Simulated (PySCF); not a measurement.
Geometry (Å), atoms numbered from 1 in this order:
```xyz
19

C    -1.861   -1.173   -0.568
C    -1.326    0.149   -0.117
C    -2.240    1.285   -0.295
O    -3.369    1.187   -0.712
C    -0.072    0.288    0.392
C     0.494    1.552    0.849
O     1.691    1.738    0.883
C     0.913   -0.815    0.476
Si    2.649   -0.247   -0.151
Cl    3.352   -1.981   -0.987
H    -1.799   -1.913    0.228
H    -2.900   -1.052   -0.866
H    -1.298   -1.546   -1.423
H    -1.832    2.274   -0.023
H    -0.189    2.339    1.197
H     1.045   -1.089    1.525
H     0.571   -1.700   -0.051
H     2.565    0.673   -1.278
H     3.597    0.041    0.912
```

Single conformer, no solvent, relativity neglected, rapidly exchanging positions averaged. GFN2-xTB structure; NMR shieldings at PBE0/pcSseg-1/GIAO; PySCF 2.14.

Question: Predict the 2D correlation tables (HSQC, COSY, HMBC).

Answer: 

HSQC (one-bond C–H):
```tsv
δH	δC
10.84 (H14)	191.3 (C3)
10.75 (H15)	202.6 (C6)
2.25 (H11/H12/H13)	13.4 (C1)
2.23 (H16/H17)	29.2 (C8)
```

COSY cross peaks (H two or three bonds apart, from the bond graph; peaks can be absent where the dihedral angle is near 90°):
```tsv
δH	δH
5.35 (H18/H19)	2.23 (H16/H17)
```

HMBC (two and three bonds, from the bond graph):
```tsv
δH	δC
10.84 (H14)	160.7 (C5), 154.1 (C2), 13.4 (C1)
10.75 (H15)	160.7 (C5), 154.1 (C2), 29.2 (C8)
5.35 (H18/H19)	160.7 (C5), 29.2 (C8)
2.25 (H11/H12/H13)	191.3 (C3), 160.7 (C5), 154.1 (C2)
2.23 (H16/H17)	202.6 (C6), 160.7 (C5), 154.1 (C2)
```

Referencing at the same level of theory: ¹H (σ = 31.72 ppm), ¹³C (σ = 186.93 ppm) vs TMS.

Short H···H contacts in this conformer between protons four or more bonds apart (candidates for NOE cross peaks, intensity ∝ r⁻⁶): H14···H15 2.05 Å, H13···H17 2.32 Å.

Shifts are as computed. Against solution values, carbons near 30 ppm lie about +3 ppm off and those near 130 ppm about +5 ppm. Of 1211 compounds with measured shifts, 218 miss one by over three times the rms of a fit or turn the order of signals round; such compounds aren't used in these exercises.

Timing: the PBE0/pcSseg-1 NMR shielding run behind this (19 atoms in its input) took 3.2 min of wall time on one thread of Intel Xeon at 2.5 GHz, with a peak memory of 1.1 GiB. The host was shared with other jobs.
